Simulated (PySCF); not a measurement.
Computed with PBE-D3(BJ)/def2-TZVP // PBE-D3(BJ)/def2-SVP run with PySCF 2.14.0. All species are isolated molecules in the gas phase. One relaxed conformer stands for a flexible species; it need not be the lowest. Excitations are Tamm–Dancoff values on a coarser integration grid. The basis has no diffuse functions, so Rydberg states are missing or too high.

Reference species: [Ga(Cl)3(pyridine)] (neutral, multiplicity 1).

```yaml
S1 excitation (TDA): 3.45 eV
LUMO: -3.46 eV
S1–T1 gap (TDA): 0.01 eV
T1 excitation (TDA): 3.44 eV
```

After one change: the S1 excitation (TDA) rises by 2.01 eV; the LUMO rises by 1.43 eV; the S1–T1 gap (TDA) increases by 0.28 eV; the T1 excitation (TDA) rises by 1.73 eV.

Problem. Which change was made? The new species is one of these.
A) [Ga(Cl)3(N(CH3)3)]
B) [Ga(Cl)3(CH3OH)]
C) [Ga(Cl)3(NH3)]
D) [Ga(Cl)3(CH3CN)]

Solution. B, [Ga(Cl)3(CH3OH)]
